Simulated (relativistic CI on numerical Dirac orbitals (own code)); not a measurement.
Computed by Dirac-Coulomb-Breit CI, KLI orbitals optimised for each configuration, model QED, unscaled Slater integrals (own radial code, finite nucleus).

CI space (outside the closed core [Kr]): 4d10.4f14.5s2, 4d10.4f14.5s.5p, 4d10.4f14.5s.5d, 4d10.4f14.5s.5f, 4d10.4f14.5s.5g, 4d10.4f14.5p.5d, 4d10.4f13.5s2.5p, 4d10.4f14.5s.6s, 4d10.4f13.5s2.5d, 4d10.4f14.5p.5g, 4d10.4f14.5d.5f, 4d10.4f14.5s.6p, 4d10.4f13.5s2.5f, 4d10.4f14.5s.6d, 4d9.4f14.5s2.5p, 4d10.4f13.5s2.6s, 4d10.4f14.5s.6f, 4d10.4f14.5p2, 4d10.4f13.5p3, 4d10.4f14.5d2, 4d10.4f13.5p.5d2, 4d10.4f14.5f2, 4d10.4f13.5p.5f2, 4d10.4f14.5p.5f, 4d10.4f13.5p2.5f, 4d10.4f14.5g2, 4d10.4f13.5p.5g2, 4d10.4f14.5d.5g, 4d10.4f13.5p.5d.5g. Double excitations out of closed p, d and f shells are left out; levels of such configurations are missing from the list, as are those of other unlisted configurations, and high levels can miss mixing partners. These lack a partner that the ground configuration has and come out too high: 4d10.4f13.5s2.5d, 4d9.4f14.5s2.5p, 4d10.4f13.5s2.6s, 4d10.4f13.5s2.5f.

At this charge energies of transitions that change n are usually good to better than 1 %, and those within a shell (Δn = 0) to a few per cent.

Outline of the computed level scheme of Db XLIV. Lowest level of each configuration: 4d10.4f14.5s2 1S_0 at 0.000 eV; 4d10.4f14.5s.5p 3P°_0 at 86.727 eV; 4d10.4f14.5p2 3P_0 at 195.106 eV; 4d10.4f13.5s2.5p 3D_3 at 396.051 eV; 4d10.4f14.5s.5d 3D_1 at 417.996 eV; 4d10.4f14.5p.5d 3F°_2 at 510.725 eV; 4d10.4f14.5s.5f 3F°_2 at 632.272 eV; 4d10.4f14.5p.5f 3G_3 at 725.368 eV; 4d10.4f13.5s2.5d 3P°_2 at 726.548 eV.

Some strong electric-dipole decays among the lowest 45 levels: 4d10.4f14.5p.5d 3D°_1 → 4d10.4f14.5p2 3P_0 (3.8e+12 s⁻¹); 4d10.4f14.5p2 1S_0 → 4d10.4f14.5s.5p 1P°_1 (3.3e+12 s⁻¹); 4d10.4f13.5s2.5d 3H°_5 → 4d10.4f13.5s2.5p 3G_4 (3.1e+12 s⁻¹); 4d10.4f14.5s.5d 3D_2 → 4d10.4f14.5s.5p 3P°_1 (2.8e+12 s⁻¹); 4d10.4f13.5s2.5d 3P°_2 → 4d10.4f13.5s2.5p 3D_3 (2.7e+12 s⁻¹); 4d10.4f14.5s.5p 1P°_1 → 4d10.4f14.5s2 1S_0 (2.4e+12 s⁻¹); 4d10.4f14.5p.5d 3F°_3 → 4d10.4f14.5p2 1D_2 (2.3e+12 s⁻¹); 4d10.4f13.5s2.5d 3F°_3 → 4d10.4f13.5s2.5p 3D_3 (2.3e+12 s⁻¹).

LS names give the leading component of a level, which can be under half, so a name can repeat, a term be missing and a line seem to break the LS rules.

Timing: the run behind this took 8.5 s of wall time on one thread of Intel Xeon Platinum 8375C (Ice Lake). The host was shared, so the time is rough.
